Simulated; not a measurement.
Values are calculated unless marked as measured or tabulated.
Task: Ionisation of neutral nobelium, [Rn] 5f14 7s2, to No+, [Rn] 5f14 7s1, under several functionals. Non-relativistic Kohn-Sham, spin-unpolarised, spherical densities, point nucleus; a radial shooting solver on a logarithmic mesh with Libxc functionals. The NIST Atomic Spectra Database gives 6.626 eV (measured). Rank these functionals by the error of their Delta-SCF ionisation energy: exchange-only PBE; TPSS; SOGGA; XLYP; Tao-Mo meta-GGA; revTPSS; TASK exchange with Perdew-Wang LDA correlation.

Result: From best to worst: Tao-Mo meta-GGA 5.596 eV (-1.031); XLYP 5.573 eV (-1.053); revTPSS 5.568 eV (-1.058); SOGGA 5.538 eV (-1.088); TPSS 5.519 eV (-1.107); TASK exchange with Perdew-Wang LDA correlation 5.464 eV (-1.163); exchange-only PBE 5.087 eV (-1.539). Relativity is left out here, which matters for elements this heavy. Spin polarisation and multiplet splitting are left out, so open shells lie too high by an amount that depends on their filling.

Beside tabulated values, note that spin-unpolarised runs miss the spin-polarisation part of the exchange energy of open shells.

Time and hardware: 14 timed runs behind this took 0.19 to 0.23 s of wall time each (median 0.2 s), on one thread (processor not recorded).
